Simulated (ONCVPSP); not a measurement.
**Pseudopotential generation for Ba: ONCV, PBE, scalar-relativistic.**

Input for ONCVPSP 4.0.1:

```
# ATOM AND REFERENCE CONFIGURATION
# atsym  z   nc   nv     iexc    psfile
  Ba 56.00    9    3        4      upf
#
#   n    l    f
    1    0    2.00
    2    0    2.00
    2    1    6.00
    3    0    2.00
    3    1    6.00
    3    2   10.00
    4    0    2.00
    4    1    6.00
    4    2   10.00
    5    0    2.00
    5    1    6.00
    6    0    1.50
#
# PSEUDOPOTENTIAL AND OPTIMIZATION
# lmax
    2
#
#   l,   rc,      ep,       ncon, nbas, qcut
    0    2.60    0.00    4    8    3.70
    1    3.20    0.00    4    7    5.40
    2    2.75    0.26    4    7    3.80
#
# LOCAL POTENTIAL
# lloc, lpopt,  rc(5),   dvloc0
    4    4    2.35   -1.00
#
# VANDERBILT-KLEINMAN-BYLANDER PROJECTORs
# l, nproj, debl
    0    2    3.20
    1    2    3.90
    2    2    1.90
#
# MODEL CORE CHARGE
# icmod, fcfact, rcfact
    0    0.00    0.00
#
# LOG DERIVATIVE ANALYSIS
# epsh1, epsh2, depsh
   -3.00    5.00    0.02
#
# OUTPUT GRID
# rlmax, drl
    6.00    0.01
#
# TEST CONFIGURATIONS
# ncnf
    4
# nvcnf
#   n    l    f
    3
    5    0    2.00
    5    1    6.00
    6    0    2.00
#
    3
    5    0    2.00
    5    1    6.00
    6    0    1.00
#
    3
    5    0    2.00
    5    1    6.00
    6    0    0.00
#
    4
    5    0    2.00
    5    1    6.00
    6    0    1.50
    5    2    0.50
#
```

Command:

```bash
oncvpsp.x < Ba.dat > Ba.out
```

Output (shortened: citation, most of the input echo, consistency checks and plot data are left out):

```
ONCVPSP  (Optimized Norm-Conservinng Vanderbilt PSeudopotential)
scalar-relativistic version 4.0.1

#   n    l    f        energy (Ha)
    1    0    2.00    -1.3693930E+03
    2    0    2.00    -2.1653009E+02
    2    1    6.00    -1.9416868E+02
    3    0    2.00    -4.5785503E+01
    3    1    6.00    -3.8617682E+01
    3    2   10.00    -2.8210631E+01
    4    0    2.00    -9.0632121E+00
    4    1    6.00    -6.7515150E+00
    4    2   10.00    -3.3956343E+00
    5    0    2.00    -1.3366523E+00
    5    1    6.00    -7.8710384E-01
    6    0    1.50    -1.9627931E-01

Reference configufation results
  iterations    27
  all-electron total energy (Ha)   -8.13548619D+03

Begin loop to  construct optimized pseudo wave functions
and semi-local pseudopoentials for all angular momenta

Calculating optimized projector #   1

 for l=   0

    Fraction of norm inside rc  0.947467
    Optimizing pswf for qcut=   3.70 a_B^-1,  ecut=   6.86 Ha
    Residual kinetic energy error=  1.36D-04 Ha

    Energy error per electron        Cutoff
         Ha          eV             Ha
         0.01000     0.27211        2.16
         0.00100     0.02721        5.34
         0.00010     0.00272        7.95
         0.00001     0.00027       25.25

Calculating optimized projector #   2

 for l=   0

    Fraction of norm inside rc  0.071375
    Optimizing pswf for qcut=   3.70 a_B^-1,  ecut=   6.86 Ha
    Residual kinetic energy error=  1.33D-04 Ha

    Energy error per electron        Cutoff
         Ha          eV             Ha
         0.01000     0.27211        1.66
         0.00100     0.02721        5.11
         0.00010     0.00272        7.44
         0.00001     0.00027       24.82

   Wellstate for l =  1  n =  9
     eigenvalue =   3.1129
     asymptotic potential =   3.6129
     half-point radius =  5.3272

Calculating optimized projector #   1

 for l=   1

    Fraction of norm inside rc  0.954109
    Optimizing pswf for qcut=   5.40 a_B^-1,  ecut=  14.61 Ha
    Residual kinetic energy error=  7.39D-09 Ha

    Energy error per electron        Cutoff
         Ha          eV             Ha
         0.01000     0.27211        3.33
         0.00100     0.02721        4.45
         0.00010     0.00272        5.94
         0.00001     0.00027        9.76

Calculating optimized projector #   2

 for l=   1

    Fraction of norm inside rc  0.160444
    Optimizing pswf for qcut=   5.40 a_B^-1,  ecut=  14.61 Ha
    Residual kinetic energy error=  4.84D-06 Ha

    Energy error per electron        Cutoff
         Ha          eV             Ha
         0.01000     0.27211        5.91
         0.00100     0.02721        8.87
         0.00010     0.00272       12.51
         0.00001     0.00027       14.33

WARNING wellstate: moderately localized bound state found for n= 5 l=  2
WARNING scattering state with energy  0.05000000
WARNING will be used for the first projector

   Wellstate for l =  2  n =  6
     eigenvalue =   0.0500
     asymptotic potential =   0.5500
     half-point radius = 12.5047

   Wellstate for l =  2  n =  7
     eigenvalue =   1.9500
     asymptotic potential =   2.4500
     half-point radius =  4.3506

Calculating optimized projector #   1

 for l=   2

    Fraction of norm inside rc  0.134776
    Optimizing pswf for qcut=   3.80 a_B^-1,  ecut=   7.22 Ha
    Residual kinetic energy error=  6.08D-06 Ha

    Energy error per electron        Cutoff
         Ha          eV             Ha
         0.01000     0.27211        3.08
         0.00100     0.02721        4.62
         0.00010     0.00272        5.90
         0.00001     0.00027        7.13

Calculating optimized projector #   2

 for l=   2

    Fraction of norm inside rc  0.220357
    Optimizing pswf for qcut=   3.80 a_B^-1,  ecut=   7.22 Ha
    Residual kinetic energy error=  2.80D-04 Ha

    Energy error per electron        Cutoff
         Ha          eV             Ha
         0.01000     0.27211        5.25
         0.00100     0.02721        6.45
         0.00010     0.00272        9.99
         0.00001     0.00027       18.59

Construct Vanderbilt / Kleinmman-Bylander projectors

B matrix Hermiticity error, ll=   0
   1   2    6.8724E-05

  Orthonormal projector coefficients  2.8263E+00  7.5361E-01

B matrix Hermiticity error, ll=   1
   1   2   -2.3078E-04

  Orthonormal projector coefficients  2.2367E+00  6.1106E-01

B matrix Hermiticity error, ll=   2
   1   2    5.8291E-05

  Orthonormal projector coefficients  1.3641E+00  3.7987E-01

Pseudoatom total energy  -25.759418

Diagnostic tests using Vanderbilt-Kleinman-Bylander pseudopotentials
  1 or more projectors used as specified by nproj input data

   l    rcore       rmatch      e in        delta e   norm test  slope test

   0   2.6117609   2.6910596  -1.3366523   0.0000004   1.0000904   1.0000865
   0   2.6117609   2.6910596  -0.1962793   0.0000009   1.0000187   1.0000158

   1   3.2008458   3.2980304  -0.7871038   0.0000001   1.0000480   1.0000469
   1   3.2008458   3.2980304   3.1128962   0.0000491   1.0001040   1.0001040

   2   2.7562286   2.8399137   0.0500000   0.0000005   1.0000556   1.0000556
   2   2.7562286   2.8399137   1.9500000   0.0000284   1.0001316   1.0001316

 Testing for bound ghosts
   n   l    E NL Schr. Eq   E Basis Diag.   E Cutoff

   1   0       -1.336652       -1.336651     38.78
   2   0       -0.196278       -0.180899     38.78

   2   1       -0.787104       -0.787103     21.92

   3   2       -0.162978       -0.159970     34.19

 Testing for highly-localized positive-energy ghosts
       l    <radius>/rc     E Basis Diag.   E Cutoff

Test configuration 0

   n   l     f        eae           eps        diff
   1   0  2.0000-1369.39297433
   2   0  2.0000 -216.53009471
   2   1  6.0000 -194.16867885
   3   0  2.0000  -45.78550340
   3   1  6.0000  -38.61768157
   3   2 10.0000  -28.21063070
   4   0  2.0000   -9.06321213
   4   1  6.0000   -6.75151500
   4   2 10.0000   -3.39563435
   5   0  2.0000   -1.33665232   -1.33665189    4.33D-07
   5   1  6.0000   -0.78710384   -0.78710377    6.91D-08
   6   0  1.5000   -0.19627931   -0.19627844    8.74D-07

    Total energies and differences
      AE_ref= -8.13548619D+03  AE_tst= -8.13548619D+03  dif=  0.00D+00
      PS_ref= -2.57594178D+01  PS_tst= -2.57594178D+01  dif=  3.20D-14
      PSP excitation error= -3.20D-14

Test configuration 1

   n   l     f        eae           eps        diff
   1   0  2.0000-1369.29264064
   2   0  2.0000 -216.42985192
   2   1  6.0000 -194.06843521
   3   0  2.0000  -45.68531165
   3   1  6.0000  -38.51749017
   3   2 10.0000  -28.11043303
   4   0  2.0000   -8.96320065
   4   1  6.0000   -6.65153335
   4   2 10.0000   -3.29572544
   5   0  2.0000   -1.23751751   -1.23742560    9.19D-05
   5   1  6.0000   -0.68855370   -0.68855217    1.54D-06
   6   0  2.0000   -0.11870029   -0.11869941    8.82D-07

    Total energies and differences
      AE_ref= -8.13548619D+03  AE_tst= -8.13556470D+03  dif= -7.85D-02
      PS_ref= -2.57594178D+01  PS_tst= -2.58379341D+01  dif= -7.85D-02
      PSP excitation error=  8.30D-06

Test configuration 2

   n   l     f        eae           eps        diff
   1   0  2.0000-1369.50398918
   2   0  2.0000 -216.64096746
   2   1  6.0000 -194.27955283
   3   0  2.0000  -45.89629567
   3   1  6.0000  -38.72847327
   3   2 10.0000  -28.32143240
   4   0  2.0000   -9.17372085
   4   1  6.0000   -6.86197691
   4   2 10.0000   -3.50598332
   5   0  2.0000   -1.44575548   -1.44589027   -1.35D-04
   5   1  6.0000   -0.89524465   -0.89524420    4.49D-07
   6   0  1.0000   -0.27872394   -0.27872122    2.72D-06

    Total energies and differences
      AE_ref= -8.13548619D+03  AE_tst= -8.13536764D+03  dif=  1.19D-01
      PS_ref= -2.57594178D+01  PS_tst= -2.56408542D+01  dif=  1.19D-01
      PSP excitation error= -1.29D-05

Test configuration 3

   n   l     f        eae           eps        diff
   1   0  2.0000-1369.75439333
   2   0  2.0000 -216.89093282
   2   1  6.0000 -194.52951872
   3   0  2.0000  -46.14601288
   3   1  6.0000  -38.97818831
   3   2 10.0000  -28.57117975
   4   0  2.0000   -9.42254091
   4   1  6.0000   -7.11064805
   4   2 10.0000   -3.75430092
   5   0  2.0000   -1.68980461   -1.69030119   -4.97D-04
   5   1  6.0000   -1.13581909   -1.13578170    3.74D-05

    Total energies and differences
      AE_ref= -8.13548619D+03  AE_tst= -8.13500083D+03  dif=  4.85D-01
      PS_ref= -2.57594178D+01  PS_tst= -2.52740232D+01  dif=  4.85D-01
      PSP excitation error= -3.71D-05

Test configuration 4

   n   l     f        eae           eps        diff
   1   0  2.0000-1369.26775894
   2   0  2.0000 -216.40354854
   2   1  6.0000 -194.04221254
   3   0  2.0000  -45.65923281
   3   1  6.0000  -38.49141397
   3   2 10.0000  -28.08425490
   4   0  2.0000   -8.93733610
   4   1  6.0000   -6.62565088
   4   2 10.0000   -3.26971169
   5   0  2.0000   -1.21235776   -1.21308710   -7.29D-04
   5   1  6.0000   -0.66555253   -0.66570722   -1.55D-04
   6   0  1.5000   -0.10987900   -0.10991744   -3.84D-05
   5   2  0.5000   -0.06068021   -0.06063347    4.67D-05

    Total energies and differences
      AE_ref= -8.13548619D+03  AE_tst= -8.13554126D+03  dif= -5.51D-02
      PS_ref= -2.57594178D+01  PS_tst= -2.58144549D+01  dif= -5.50D-02
      PSP excitation error= -3.31D-05
```

The run took about 5.3 s on one core of a shared server CPU.
